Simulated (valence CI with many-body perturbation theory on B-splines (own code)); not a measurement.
**E1 transitions of Ac VIII**

Level of theory: valence CI with perturbative core correlation (CI+MBPT): four valence electrons over a frozen Dirac-Fock core [Xe] 4f14 5d10, radial functions for each j: 11 s, 11 p, 10 d, 8 f, 5 g, 2 h, with the one-electron correlation potential Σ1 (screened to all orders), the two-electron term Σ2, the three-electron term Σ3, Breit, model QED; selected single and double excitations, second order for the rest, scaled by the run's own slope (own B-spline code, finite nucleus).

No measured levels were compared; by estimate levels hold to about 250 cm⁻¹ or 0.2 % of their energy and the worst to 1 %, as in measured heavy ions of charge 2 to 7; those with d or f electrons hold less well. Among the levels kept, up to 270 cm⁻¹ of a level comes from second order outside the variational space, and about a tenth of that is noise between levels of different J, which matters for small intervals. The list stops below the first excitations out of the core.

Lines 251 to 300 of 538 in falling wavelength, among levels below 416830 cm⁻¹, chosen from the strongest by gf and those to the six lowest levels. Wavelengths and rates use the calculated energies, so an error of 500 cm⁻¹ moves a line at 746.7 Å by 0.37 % and its rate by three times that or more. Electric multipoles are in the length gauge, E1 and E2 with the static RPA response of the core. Weak lines are less certain than strong ones. Lines between different terms over intervals too small for the method are left out, as are lines whose strength nearly cancels. Where a level lies close to another of its J and parity, the split of strength between their lines is uncertain. The highest levels of a list are the least certain.

Levels are named by their leading jj configuration (3d3/2^4 stands for four electrons in 3d with j = 3/2), which in mixed levels can hold well under half, so a name can repeat and another be missing. Letters in brackets count levels of one name in rising energy.

```csv
λ vac (Å),Upper,Lower,A (s⁻¹),log gf,Branch %
746.7,(5f7/2 6s 6p1/2 6p3/2) J=2 [a],(5f5/2 6s^2 6p3/2) J=3,1.49e+07,-2.20,0.9
745.5,(6s 6p1/2^2 6p3/2) J=2,(6s^2 6p1/2 6p3/2) J=1,3.74e+08,-0.81,56.2
740.7,(6s 6p1/2 6p3/2^2) J=1 [a],(6s^2 6p3/2^2) J=0,2.05e+08,-1.30,1.3
740.4,(5f5/2 6s 6p1/2 6p3/2) J=2 [c],(5f7/2 6s^2 6p3/2) J=2,1.16e+08,-1.32,0.6
739.1,(5f5/2 6s 6p1/2 6p3/2) J=3 [d],(5f5/2 6s^2 6p3/2) J=4,1.79e+07,-1.99,0.3
737.6,(6s^2 6p1/2 7p3/2) J=1,(6s^2 6p1/2 6d3/2) J=1,3.03e+08,-1.13,4.2
736.7,(5f5/2 6s 6p1/2 6p3/2) J=2 [d],(5f7/2 6s^2 6p3/2) J=2,7.26e+07,-1.53,1.1
735.6,(6s^2 6p3/2 7s) J=2,(5f7/2 6s^2 6p3/2) J=3,1.60e+07,-2.19,0.1
735.5,(5f5/2 6s 6p1/2^2) J=3,(5f5/2 6s^2 6p1/2) J=3,4.02e+08,-0.64,35.0
735.1,(6s^2 6p1/2 7p3/2) J=2,(6s^2 6p1/2 6d3/2) J=1,2.66e+07,-1.97,0.4
733.6,(5f7/2 6s 6p1/2 6p3/2) J=4 [a],(5f5/2 6s^2 6p3/2) J=3,6.55e+06,-2.32,1.0
732.3,(6s^2 6p1/2 6d3/2) J=1,(6s^2 6p3/2^2) J=2,1.90e+07,-2.34,0.0
731.8,(5f7/2 6s 6p1/2 6p3/2) J=2 [b],(5f5/2 6s^2 6p3/2) J=1,2.59e+07,-1.98,0.8
730.4,(5f5/2 6s 6p1/2 6p3/2) J=2 [b],(5f5/2 6s^2 6p3/2) J=3,3.29e+08,-0.88,7.5
727.6,(5f5/2 5f7/2 6s^2) J=2,(6s 6p1/2 6p3/2^2) J=3,8.51e+07,-1.47,15.4
726.7,(5f7/2 6s 6p1/2 6p3/2) J=4 [b],(5f5/2 6s^2 6p3/2) J=4,1.39e+08,-1.00,2.8
725.6,(5f5/2 6s 6p1/2 6p3/2) J=3 [e],(5f7/2 6s^2 6p3/2) J=2,9.61e+06,-2.27,0.1
723.6,(5f5/2 6s 6p1/2 6p3/2) J=4 [c],(5f7/2 6s^2 6p3/2) J=4,2.06e+07,-1.84,1.0
722.2,(5f7/2 6s 6p1/2 6p3/2) J=5 [b],(5f7/2 6s^2 6p3/2) J=5,5.96e+06,-2.29,0.8
720.1,(5f5/2 6s 6p1/2 6p3/2) J=4 [d],(5f7/2 6s^2 6p3/2) J=3,7.20e+07,-1.30,1.2
719.0,(5f7/2 6s 6p1/2 6p3/2) J=2 [b],(5f7/2 6s^2 6p3/2) J=3,2.06e+07,-2.10,0.6
718.9,(5f7/2 6s 6p1/2 6p3/2) J=3 [b],(5f5/2 6s^2 6p3/2) J=4,1.84e+08,-1.00,1.9
718.7,(6s 6p1/2^2 6d3/2) J=1,(6s^2 6p1/2 6d3/2) J=2,1.14e+09,-0.58,38.1
716.2,(5f5/2 6s 6p1/2 6p3/2) J=3 [c],(5f5/2 6s^2 6p3/2) J=3,5.04e+08,-0.57,7.9
712.4,(5f5/2 6s 6p1/2 6p3/2) J=4 [d],(5f7/2 6s^2 6p3/2) J=5,1.77e+07,-1.92,0.3
710.1,(5f7/2 6s 6p1/2^2) J=4,(5f5/2 6s^2 6p1/2) J=3,3.23e+04,-4.66,0.0
709.4,(5f7/2 6s 6p1/2 6p3/2) J=5 [c],(5f5/2 6s^2 6p3/2) J=4,1.59e+07,-1.88,0.2
708.7,(6s 6p1/2^2 6d3/2) J=2,(6s^2 6p1/2 6d3/2) J=2,5.42e+08,-0.69,21.2
707.7,(5f7/2 6s 6p1/2^2) J=3,(5f7/2 6s^2 6p1/2) J=4,4.77e+08,-0.60,3.9
706.0,(5f7/2 6s 6p1/2 6p3/2) J=5 [b],(5f7/2 6s^2 6p3/2) J=4,6.01e+06,-2.31,0.8
704.4,(6s^2 6p3/2 7s) J=1,(5f5/2 6s^2 6p3/2) J=2,2.10e+07,-2.33,0.0
703.6,(5f5/2 6s 6p1/2 6p3/2) J=4 [c],(5f5/2 6s^2 6p3/2) J=3,2.04e+08,-0.87,9.8
701.8,(5f7/2 6s 6p1/2^2) J=3,(5f5/2 6s^2 6p1/2) J=2,2.09e+08,-0.97,1.7
700.5,(6s^2 6p3/2 6d3/2) J=3,(5f7/2 6s^2 6p1/2) J=4,1.71e+08,-1.05,0.7
698.5,(5f5/2 6s 6p1/2 6p3/2) J=3 [d],(5f7/2 6s^2 6p3/2) J=3,2.15e+08,-0.96,3.9
697.8,(6s^2 6p1/2 6d5/2) J=2,(6s^2 6p3/2^2) J=2,1.15e+07,-2.38,0.1
697.2,(6s 6p1/2 6p3/2^2) J=1 [b],(6s^2 6p3/2^2) J=0,2.48e+08,-1.27,1.0
697.0,(5f7/2 6s 6p1/2 6p3/2) J=1,(5f5/2 6s^2 6p3/2) J=2,4.92e+07,-1.97,1.0
696.7,(5f5/2 6s 6p1/2 6p3/2) J=4 [d],(5f7/2 6s^2 6p3/2) J=4,3.54e+08,-0.63,5.9
696.5,(5f5/2 6s 6p1/2 6p3/2) J=3 [e],(5f5/2 6s^2 6p3/2) J=4,5.92e+08,-0.52,3.8
696.5,(6s^2 6p1/2 6d5/2) J=3,(6s^2 6p3/2^2) J=2,1.99e+08,-0.99,1.4
696.0,(5f7/2 6s 6p1/2^2) J=3,(5f7/2 6s^2 6p1/2) J=3,1.97e+08,-1.00,1.6
695.8,(6s 6p1/2^2 6d3/2) J=2,(6s 6p1/2 6p3/2^2) J=2 [a],8.39e+06,-2.52,0.3
695.7,(5f7/2^2 6s^2) J=2,(6s 6p1/2 6p3/2^2) J=3,1.48e+07,-2.27,9.1
694.7,(6s^2 6p3/2 6d3/2) J=3,(5f5/2 6s^2 6p1/2) J=2,6.42e+07,-1.49,0.2
692.6,(5f5/2 6s 6p1/2 6p3/2) J=3 [d],(5f5/2 6s^2 6p3/2) J=2,3.33e+08,-0.78,6.1
689.0,(6s^2 6p3/2 6d3/2) J=3,(5f7/2 6s^2 6p1/2) J=3,9.72e+07,-1.32,0.4
687.4,(5f7/2 6s 6p1/2 6p3/2) J=4 [b],(5f7/2 6s^2 6p3/2) J=3,5.88e+07,-1.43,1.2
684.7,(6s^2 6p1/2 7p3/2) J=2,(6s 6p1/2 6p3/2^2) J=3,5.17e+08,-0.74,8.3
683.8,(5f5/2 6s 6p1/2 6p3/2) J=2 [c],(5f5/2 6s^2 6p3/2) J=1,4.47e+08,-0.81,2.3
```

Run time: the calculation behind this took 5.6 min of wall time on one thread of Intel Xeon at 2.3 GHz. The host was shared, so the time is rough.
